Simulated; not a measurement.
A geometry optimisation was started from the structure below. Al2(mu-OH)2(OH)4 (intended: bonds 8 Al–O, 6 H–O), torsions set: O3-Al1-O5-H6 = 0 deg, O3-Al1-O7-H8 = 0 deg; pre-relaxed with GFN2-xTB. The geometry shown is the pre-relaxed one.

```xyz
14

Al    -0.1941     1.0348    -0.8645
Al     0.1938    -1.0347     0.8639
O     -1.1391     0.1235     0.4034
H     -2.0319     0.2204     0.7196
O      0.1281     2.5904    -0.4259
H      0.4077     3.2749     0.1581
O     -0.7610     0.7808    -2.3907
H     -1.0718     0.2640    -3.1147
O      1.1395    -0.1221    -0.4025
H      2.0325    -0.2188    -0.7183
O      0.7614    -0.7834     2.3909
H      1.0735    -0.2599     3.1096
O     -0.1299    -2.5883     0.4222
H     -0.4094    -3.2813    -0.1517
```
Charge 0, spin multiplicity 1.

Level of theory: B3LYP (VWN5)/def2-SVP, restricted.

After 11 energy evaluations the energy has fallen by 9.34 kcal/mol and the intended bonds are there. The end point (D2h): saddle of order 2, 134i, 42i cm⁻¹. The set torsions now read 45, -45°. The lowest imaginary mode moves mainly H10, H4, H6, H8, H14. The symmetry of the start probably held the run here.
Followed downhill from there, the structure relaxes by a further 0.36 kcal/mol and now the bonds are those of the previous point (now against before: another conformation, H–O–Al–O torsions 7/32° against 44/45°). The end point (C2h): first-order saddle, 76i cm⁻¹. The set torsions now read 7, -83°. The lowest imaginary mode moves mainly H12, H6, H8, H14.
Displaced along the imaginary mode, the structure relaxes by a further 5.19 kcal/mol and now the bonds are those of the previous point (now against before: another conformation, H–O–Al–O torsions 6/36/38° against 7/32°). The end point (Ci): minimum. The set torsions now read 38, 143°.

Final geometry:
```xyz
14

Al    -0.1552     1.0000    -0.9985
Al     0.1552    -1.0000     0.9984
O     -1.1334     0.1665     0.3390
H     -2.0886     0.0470     0.3528
O      0.2352     2.6529    -0.7957
H      0.4781     3.0863     0.0260
O     -0.7839     0.5295    -2.5195
H     -0.8314     1.1415    -3.2590
O      1.1334    -0.1666    -0.3391
H      2.0886    -0.0470    -0.3529
O      0.7839    -0.5294     2.5194
H      0.8315    -1.1414     3.2589
O     -0.2353    -2.6530     0.7958
H     -0.4780    -3.0866    -0.0258
```

Bonds are judged by distance (1.2 times the sum of covalent radii, 1.32 for bridging hydrogen, 1.5 where pieces are held stiffly; atoms across a flat four-ring of two O, N, S or halogen bridges, and doubly bridged s-block atoms, are not joined).
